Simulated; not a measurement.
Results of a calculation; reference values are marked as such.
Eu I, configuration [Xe] 4f7 6s2.

Code: a radial shooting solver on a logarithmic mesh with Libxc functionals. Model: non-relativistic Kohn-Sham, PBE, spin-polarised, spherical densities, point nucleus; open shells are filled with parallel spins first (spin-orbit coupling, left out, can overturn this in heavy ions); relativity is left out, which matters for an element this heavy.

Energy parts (hartree):
total: -10426.4649
kinetic: 10423.3050
electron-nucleus: -24742.8941
Hartree: 4126.3981
exchange-correlation: -233.2740

Orbitals (lengths in bohr, moments of r in powers of bohr; <r^-3> diverges for s and p1/2; r(max) is where P^2 peaks):
| orbital | occ. | eigenvalue (hartree) | <r> | <r^-3> | r(max) |
|---|---|---|---|---|---|
| 1s up | 1 | -1673.755 | 0.02408 | - | 0.01597 |
| 1s down | 1 | -1673.755 | 0.02408 | - | 0.01597 |
| 2s up | 1 | -265.3460 | 0.1026 | - | 0.08752 |
| 2s down | 1 | -265.3434 | 0.1026 | - | 0.08752 |
| 2p up | 3 | -252.2132 | 0.08706 | 8509 | 0.06816 |
| 2p down | 3 | -252.2118 | 0.08706 | 8509 | 0.06816 |
| 3s up | 1 | -58.12467 | 0.2656 | - | 0.2443 |
| 3s down | 1 | -58.01773 | 0.2653 | - | 0.2441 |
| 3p up | 3 | -52.30305 | 0.2554 | 1720 | 0.2315 |
| 3p down | 3 | -52.20555 | 0.2551 | 1725 | 0.2313 |
| 3d up | 5 | -41.45458 | 0.2270 | 293.1 | 0.1851 |
| 3d down | 5 | -41.38427 | 0.2267 | 293.9 | 0.1849 |
| 4s up | 1 | -11.36536 | 0.6006 | - | 0.5588 |
| 4s down | 1 | -11.15190 | 0.6006 | - | 0.5586 |
| 4p up | 3 | -9.10953 | 0.6156 | 376.3 | 0.5649 |
| 4p down | 3 | -8.89632 | 0.6158 | 375.4 | 0.5647 |
| 4d up | 5 | -5.10155 | 0.6546 | 53.70 | 0.5742 |
| 4d down | 5 | -4.88925 | 0.6557 | 53.47 | 0.5740 |
| 5s up | 1 | -1.47738 | 1.465 | - | 1.309 |
| 5s down | 1 | -1.37879 | 1.495 | - | 1.328 |
| 5p up | 3 | -0.87884 | 1.657 | 49.67 | 1.434 |
| 5p down | 3 | -0.80253 | 1.704 | 45.45 | 1.463 |
| 4f up | 7 | -0.28568 | 0.8951 | 7.476 | 0.5803 |
| 6s up | 1 | -0.12821 | 4.474 | - | 3.835 |
| 6s down | 1 | -0.12125 | 4.611 | - | 3.966 |
| 4f down | 0 | -0.09985 | 0.9801 | 6.970 | 0.5839 |

The highest occupied level is 6s down at -3.299 eV. The electron density at the nucleus is 1.779e+05 e/bohr^3. Virial ratio -V/T = 2.00030.

Cost: the calculation behind this took 0.39 s on one thread of Arm Neoverse N1. The host was shared, so the time is rough.
